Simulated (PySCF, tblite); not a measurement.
Isomers of C6H7N3, one GFN2-xTB conformer each. Single-point energies are computed at PBE0/pcSseg-1 (PySCF, gas phase, no added dispersion term), electronic only.

| SMILES | GFN2-xTB relative energy (kJ/mol) |
| --- | --- |
| c1nncc(C2CC2)n1 | 9.9 |
| C=Cc1nncn1C=C | 0.0 |

Conformers: `[cH:1]1[n:2][n:3][cH:4][c:5]([CH:6]2[CH2:7][CH2:8]2)[n:9]1` with C4–C5–C6–C7 -145°; `[CH2:1]=[CH:2][c:3]1[n:4][n:5][cH:6][n:7]1[CH:8]=[CH2:9]` with C1–C2–C3–N4 0°, C6–N7–C8–C9 0°.

Q: What does PBE0/pcSseg-1 give for the same structures?

A: 
```csv
SMILES,PBE0/pcSseg-1 E (Eh),PBE0/pcSseg-1 (kJ/mol),GFN2-xTB (kJ/mol),point group
c1nncc(C2CC2)n1,-396.52552,0.0,9.9,Cs
C=Cc1nncn1C=C,-396.52523,0.8,0.0,Cs
```

GFN2-xTB puts C=Cc1nncn1C=C lowest instead. As drawn, the lower has a three-membered ring, which the higher lacks; the higher has a C=C bond outside aromatic rings, which the lower lacks. Neighbours about 10 kJ/mol apart or less (c1nncc(C2CC2)n1 and C=Cc1nncn1C=C) can change places with a better method, another conformer or zero-point energy.

Q: Which frontier levels, dipoles and rotational constants go with these structures?

A: 
| SMILES | HOMO (eV, PBE0/pcSseg-1) | LUMO (eV) | dipole (D) | A, B, C (MHz) |
| --- | --- | --- | --- | --- |
| c1nncc(C2CC2)n1 | -6.77 | -1.90 | 3.96 | 4673, 1181, 1017 |
| C=Cc1nncn1C=C | -6.98 | -1.54 | 5.09 | 2833, 1441, 955.4 |

Q: What happens when harmonic zero-point energies from GFN2-xTB frequencies are added?

A: 
| SMILES | ZPE (kJ/mol) | electronic (kJ/mol) | with ZPE (kJ/mol) |
| --- | --- | --- | --- |
| c1nncc(C2CC2)n1 | 322.8 | 0.0 | 4.1 |
| C=Cc1nncn1C=C | 318.0 | 0.8 | 0.0 |

The zero-point energies span 4.8 kJ/mol. C=Cc1nncn1C=C becomes the lowest.

Wall times with 16 atoms in the input, where recorded: PBE0/pcSseg-1 NMR shielding in PySCF (2 runs), 27 s to 1.8 min each. They ran on one thread of Arm Neoverse V1 (where recorded). The times give a sense of scale. Some hosts were shared, so the times are rough.
